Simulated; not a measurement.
Reactions of C3H10Sn, SMILES `CC[CH2][SnH3]`.

Isolated molecules relaxed with PBE0-D4/def2-TZVP; ΔE leaves out vibrations. CCSD(T)/CBS is the MP2 limit (def2-TZVPP, def2-QZVPP) plus CCSD(T) − MP2 in def2-TZVPP, frozen cores. This one scheme is used for every species. DFT in def2-TZVPP. def2 core potentials past Kr. For Sn outer-core shells are correlated without core-valence functions, which leaves a few kJ/mol of doubt a bond. Each species was taken in one conformer, which may not be the lowest.

```json
{"reaction": "`CC[CH2][SnH3]` + `OC[SiH2]O` → `COC[SiH2]O` + `C[CH2][SnH3]`", "PBE0-D4 (kcal/mol)": "9.8", "CCSD(T)/CBS(def2) (kcal/mol)": "10.6"}
{"reaction": "`CC[CH2][SnH3]` + H₂ → `C[CH2][SnH3]` + CH₄", "PBE0-D4 (kcal/mol)": "-16.2", "CCSD(T)/CBS(def2) (kcal/mol)": "-15.5"}
{"reaction": "`CC[CH2][SnH3]` + `O[SiH3]` → `O[SiH2][CH2][SnH3]` + `CC`", "PBE0-D4 (kcal/mol)": "-15.5", "CCSD(T)/CBS(def2) (kcal/mol)": "-15.2"}
{"reaction": "`CC[CH2][SnH3]` + `N=CO` → `COC=N` + `C[CH2][SnH3]`", "PBE0-D4 (kcal/mol)": "10.8", "CCSD(T)/CBS(def2) (kcal/mol)": "11.0"}
{"reaction": "`CC[CH2][SnH3]` + NH₃ → `N[CH2][SnH3]` + `CC`", "PBE0-D4 (kcal/mol)": "10.7", "CCSD(T)/CBS(def2) (kcal/mol)": "12.2"}
```

Largest T1 diagnostic: 0.014, for `N=CO`.

Wall times of runs on species here (2 to 14 atoms): PBE0-D4/def2-TZVPP single point (13 runs), 0.05 to 3.9 s each; CCSD(T)/def2-TZVPP single point (13 runs), 0.1 s to 6 min each. They ran on 2 to 4 threads of various AMD EPYC, Arm Neoverse and Intel Xeon processors (where recorded). Some hosts were shared, and the program was a development build.
